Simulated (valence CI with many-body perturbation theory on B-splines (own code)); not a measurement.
## Ac18+: calculated level list

Calculated by relativistic CI+MBPT: three valence electrons over a frozen Dirac-Fock core [Xe] 4f14, a basis of 7 s, 7 p, 8 d, 6 f, 4 g, 1 h functions for each j, with the one-electron correlation potential Σ1 (screened to all orders), the two-electron term Σ2, the three-electron term Σ3, Breit, model QED; selected single and double excitations, second order for the rest, scaled by the run's own slope (own B-spline code, finite nucleus).

No measured levels were compared; by estimate terms of the open shell hold to 2 to 4 % of their energy, and close levels can change places. Excitations out of the core, of the other parity, are not computed and may begin above about 69.7 eV (a cautious bound); beyond it only levels of the ground parity were kept, without lifetimes.

Levels 1 to 35 of 35, with energies above the lowest level, (5d3/2^3) J=3/2. "Leading %" is the weight of the configuration and term that name the level; weights of strongly mixed levels are sums over their largest components and can fall short. In the jj column 3d3/2^4 stands for four electrons in 3d with j = 3/2.

| No. | Configuration | Term | J | E (eV) | Leading % | Leading jj | Second component |
| --- | --- | --- | --- | --- | --- | --- | --- |
| 1 | 5d³ | ⁴F | 3/2 | 0.00 | 53 | 5d3/2^3 (95 %) | 34 % 5d³ ²D |
| 2 | 5d³ | ⁴F | 5/2 | 6.32 | 86 | 5d3/2^2 5d5/2 (98 %) | 13 % 5d³ ²D |
| 3 | 5d³ | ⁴P | 3/2 | 7.60 | 40 | 5d3/2^2 5d5/2 (96 %) | 30 % 5d³ ²P |
| 4 | 5d³ | ²G | 7/2 | 8.25 | 44 | 5d3/2^2 5d5/2 (92 %) | 42 % 5d³ ⁴F |
| 5 | 5d³ | ²G | 9/2 | 8.52 | 42 | 5d3/2^2 5d5/2 (98 %) | 42 % 5d³ ²H |
| 6 | 5d³ | ⁴P | 1/2 | 8.58 | 61 | 5d3/2^2 5d5/2 (99 %) | 39 % 5d³ ²P |
| 7 | 5d³ | ⁴P | 5/2 | 12.49 | 51 | 5d3/2^2 5d5/2 (85 %) | 30 % 5d³ ²D |
| 8 | 5d³ | ⁴F | 7/2 | 14.60 | 56 | 5d3/2 5d5/2^2 (95 %) | 40 % 5d³ ²G |
| 9 | 5d³ | ⁴F | 9/2 | 15.40 | 53 | 5d3/2 5d5/2^2 (95 %) | 43 % 5d³ ²H |
| 10 | 5d³ | ⁴P | 3/2 | 16.30 | 41 | 5d3/2 5d5/2^2 (99 %) | 40 % 5d³ ²D |
| 11 | 5d³ | ²P | 1/2 | 16.82 | 61 | 5d3/2 5d5/2^2 (99 %) | 39 % 5d³ ⁴P |
| 12 | 5d³ | ²H | 11/2 | 17.36 | 100 | 5d3/2 5d5/2^2 (100 %) |  |
| 13 | 5d³ | ²D | 5/2 | 17.42 | 46 | 5d3/2 5d5/2^2 (85 %) | 25 % 5d³ ⁴P |
| 14 | 5d³ | ²D | 5/2 | 18.65 | 46 | 5d3/2 5d5/2^2 (96 %) | 39 % 5d³ ²F |
| 15 | 5d³ | ²F | 7/2 | 19.05 | 83 | 5d3/2 5d5/2^2 (97 %) | 15 % 5d³ ²G |
| 16 | 5d³ | ²D | 3/2 | 22.32 | 62 | 5d3/2 5d5/2^2 (80 %) | 30 % 5d³ ²P |
| 17 | 5d³ | ²G | 9/2 | 23.54 | 54 | 5d5/2^3 (96 %) | 31 % 5d³ ⁴F |
| 18 | 5d³ | ²D | 3/2 | 26.38 | 62 | 5d5/2^3 (81 %) | 28 % 5d³ ²P |
| 19 | 5d³ | ²D | 5/2 | 28.34 | 64 | 5d5/2^3 (92 %) | 22 % 5d³ ²F |
| 20 | 5d²6s | ⁴F | 3/2 | 97.02 | 80 | 5d3/2^2 6s (98 %) | 18 % 5d²6s ²D |
| 21 | 5d²6s | ⁴F | 5/2 | 97.71 | 43 | 5d3/2^2 6s (98 %) | 32 % 5d²6s ²F |
| 22 | 5d²6s | ⁴P | 1/2 | 101.48 | 61 | 5d3/2^2 6s (95 %) | 23 % 5d²6s ²S |
| 23 | 5d²6s | ⁴F | 7/2 | 104.72 | 86 | 5d3/2 5d5/2 6s (99 %) | 13 % 5d²6s ²F |
| 24 | 5d²6s | ⁴F | 5/2 | 105.23 | 54 | 5d3/2 5d5/2 6s (98 %) | 38 % 5d²6s ²F |
| 25 | 5d²6s | ⁴P | 3/2 | 106.81 | 76 | 5d3/2 5d5/2 6s (99 %) | 15 % 5d²6s ²D |
| 26 | 5d²6s | ⁴P | 5/2 | 106.84 | 49 | 5d3/2 5d5/2 6s (99 %) | 26 % 5d²6s ²F |
| 27 | 5d²6s | ²G | 9/2 | 107.25 | 55 | 5d3/2 5d5/2 6s (93 %) | 44 % 5d²6s ⁴F |
| 28 | 5d²6s | ²P | 3/2 | 107.77 | 48 | 5d3/2 5d5/2 6s (97 %) | 25 % 5d²6s ²D |
| 29 | 5d²6s | ²G | 7/2 | 107.96 | 66 | 5d3/2 5d5/2 6s (98 %) | 32 % 5d²6s ²F |
| 30 | 5d²6s | ²P | 1/2 | 108.34 | 74 | 5d3/2 5d5/2 6s (98 %) | 25 % 5d²6s ⁴P |
| 31 | 5d²6s | ⁴F | 9/2 | 113.83 | 55 | 5d5/2^2 6s (93 %) | 44 % 5d²6s ²G |
| 32 | 5d²6s | ²F | 7/2 | 114.82 | 54 | 5d5/2^2 6s (97 %) | 33 % 5d²6s ²G |
| 33 | 5d²6s | ²D | 5/2 | 115.26 | 50 | 5d5/2^2 6s (100 %) | 44 % 5d²6s ⁴P |
| 34 | 5d²6s | ²P | 3/2 | 116.06 | 48 | 5d5/2^2 6s (98 %) | 41 % 5d²6s ²D |
| 35 | 5d²6s | ²S | 1/2 | 120.44 | 76 | 5d5/2^2 6s (96 %) | 14 % 5d²6s ⁴P |

The ionisation energy to 5d² ³F2 of the next ion comes out as 417.26 eV (NIST: 416 ± 3 eV (theoretical)). All 35 levels together are meant to be complete up to 69.67 eV.

Run time: the calculation behind this needed 69 s (wall time) on one thread of Intel Xeon at 2.3 GHz. The host was shared with other jobs, which can slow a run.
